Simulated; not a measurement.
Isolated molecules relaxed with PBE0-D4/def2-TZVP; ΔE leaves out vibrations. CCSD(T)/CBS is the MP2 limit (def2-TZVPP, def2-QZVPP) plus CCSD(T) − MP2 in def2-TZVPP, frozen cores. DFT in def2-TZVPP. B3LYP here is the variant with VWN-RPA as its local correlation; programs differ in this. def2 core potentials past Kr. For Ge, I outer-core shells are correlated without core-valence functions, which leaves a few kJ/mol of doubt a bond. Scalar relativity is left out up to krypton. One conformer a species, not always the lowest.

Reaction (redistribution): `[F][Al]1[CH2][GeH2]1` + `C[SiH](I)CF` → `[I][Al]1[CH2][GeH2]1` + `C[SiH](F)CF`

```tsv
level	ΔE (kcal/mol)	difference from CCSD(T)/CBS
PBE-D4	-4.1	1.4
r2SCAN-D4	-5.9	-0.4
PBE0-D4	-5.3	0.2
B3LYP-D4	-5.1	0.4
ωB97X-V	-5.3	0.2
ωB97M-V	-5.2	0.3
B2PLYP	-6.0	-0.5
PBE	-4.8	0.7
r2SCAN	-6.0	-0.5
PBE0	-5.9	-0.4
B3LYP	-6.2	-0.7
HF/def2-TZVPP	-9.5	-4.0
MP2/def2-TZVPP	-5.4	0.1
SCS-MP2/def2-TZVPP	-6.0	-0.5
CCSD/def2-TZVPP	-6.5	-1.0
CCSD(T)/def2-TZVPP	-6.2	-0.7
HF/def2-QZVPP	-9.3	-3.8
MP2/def2-QZVPP	-4.9	0.6
SCS-MP2/def2-QZVPP	-5.6	-0.1
HF/CBS(def2)	-9.3	-3.8
MP2/CBS(def2)	-4.7	0.8
CCSD/CBS(def2)	-5.8	-0.3
CCSD(T)/CBS	-5.5	0
```

Largest T1 diagnostic among the species: 0.013.

In def2-TZVPP, CCSD(T) changes the Hartree–Fock value by +3.3 kcal/mol (the triples alone add +0.3 kcal/mol) and MP2 changes it by +4.1 kcal/mol. The D4 term adds +1.2 kcal/mol with B3LYP and +0.6 kcal/mol with PBE0; it sums over pairs of atoms, weighted by their polarisabilities, and B3LYP, whose exchange is more repulsive, gets the larger term. From PBE to PBE0 (25 % exact exchange), in def2-TZVPP and without D4, ΔE moves by −1.1 kcal/mol.

CCSD(T)/CBS has its own doubt, a few kJ/mol and more with outer-core shells, so smaller differences from it don't rank the levels.

Wall-clock times of runs on species here (8 to 11 atoms): PBE-D4/def2-TZVPP single point (4 runs), 1.9 to 4.4 s each; PBE0-D4/def2-TZVP vibrational analysis (2 runs), 87 s to 2.5 min each. They ran on 2 to 4 threads of various AMD EPYC, Arm Neoverse and Intel Xeon processors (where recorded). Some hosts were shared, so the times are rough. The program was a development build.
